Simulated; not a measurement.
Consider the ligand exchange at a B–C bond: `BCB(N)[SiH3]` + `OCF` → `BOCF` + `CB(N)[SiH3]`.

Calculated with an electronic-structure code (gas phase, PBE0-D4/def2-TZVP geometries, no zero-point term in ΔE). CBS: MP2 limit from def2 TZ/QZ plus the TZ coupled-cluster correction, frozen cores. Functionals use def2-TZVPP. B3LYP here is the variant with VWN-RPA as its local correlation; programs differ in this. HSE06 is defined as in plane-wave codes. Each species was taken in one conformer, which may not be the lowest.

```csv
level,ΔE (kJ/mol),difference from CCSD(T)/CBS
PBE-D4,-112.4,6.3
revPBE-D4,-109.0,9.7
BLYP-D4,-121.8,-3.1
r2SCAN-D4,-116.9,1.8
B97M-V,-119.9,-1.2
PBE0-D4,-113.8,4.9
B3LYP-D4,-123.0,-4.3
r2SCANh-D4,-117.2,1.5
r2SCAN0-D4,-117.6,1.1
HSE06-D4,-113.9,4.8
BHLYP-D4,-126.2,-7.5
CAM-B3LYP-D4,-126.9,-8.2
ωB97M-V,-119.2,-0.5
B2PLYP,-125.8,-7.1
PBE-QIDH,-117.6,1.1
PBE,-115.3,3.4
revPBE,-114.8,3.9
BLYP,-127.5,-8.8
r2SCAN,-117.7,1.0
PBE0,-116.3,2.4
r2SCANh,-118.1,0.6
r2SCAN0,-118.6,0.1
HSE06,-116.3,2.4
CAM-B3LYP,-129.6,-10.9
LC-ωPBE,-118.0,0.7
RPA@PBE/def2-TZVPP,-121.3,-2.6
HF/def2-SVP,-137.6,-18.9
CCSD/def2-SVP,-131.9,-13.2
CCSD(T)/def2-SVP,-131.3,-12.6
HF/def2-TZVPP,-134.7,-16.0
MP2/def2-TZVPP,-118.9,-0.2
SCS-MP2/def2-TZVPP,-122.8,-4.1
CCSD/def2-TZVPP,-122.0,-3.3
CCSD(T)/def2-TZVPP,-120.3,-1.6
HF/def2-QZVPP,-135.3,-16.6
MP2/def2-QZVPP,-118.2,0.5
SCS-MP2/def2-QZVPP,-122.2,-3.5
HF/CBS(def2),-135.3,-16.6
MP2/CBS(def2),-117.3,1.4
CCSD/CBS(def2),-120.4,-1.7
CCSD(T)/CBS,-118.7,0
```

Largest T1 diagnostic among the species: 0.013.

Leaving LDA and LC-ωPBE aside and taking each functional with its dispersion term where it has one, the values spread over 17.9 kJ/mol, from CAM-B3LYP-D4 to revPBE-D4. At CCSD(T), def2-SVP lies −12.6 kJ/mol from the extrapolated value and def2-TZVPP −1.6 kJ/mol. In def2-TZVPP, CCSD(T) changes the Hartree–Fock value by +14.4 kJ/mol (the triples alone add +1.6 kJ/mol) and MP2 changes it by +15.8 kJ/mol.

CCSD(T)/CBS has its own doubt, a few kJ/mol and more with outer-core shells, so smaller differences from it don't rank the levels.

Wall-clock times of runs on species here (6 to 14 atoms): HSE06-D4/def2-TZVPP single point, 1 s on 2 threads; LC-wPBE/def2-TZVPP single point (3 runs), 1.9 to 4.6 s each on 2 to 4 threads; CAM-B3LYP-D4/def2-TZVPP single point (4 runs), 1.1 to 6 s each on 2 to 4 threads; r2SCAN0-D4/def2-TZVPP single point (4 runs), 1.4 to 8.5 s each on 2 to 4 threads; wB97M-V/def2-TZVPP single point (4 runs), 3.1 to 21 s each on 2 to 4 threads; PBE0-D4/def2-TZVP vibrational analysis (4 runs), 24 s to 3.9 min each on 2 to 4 threads. They ran on Arm Neoverse V1 or Intel Xeon Platinum 8581C (where recorded). Some hosts were shared, so the times are rough. The program was a development build.
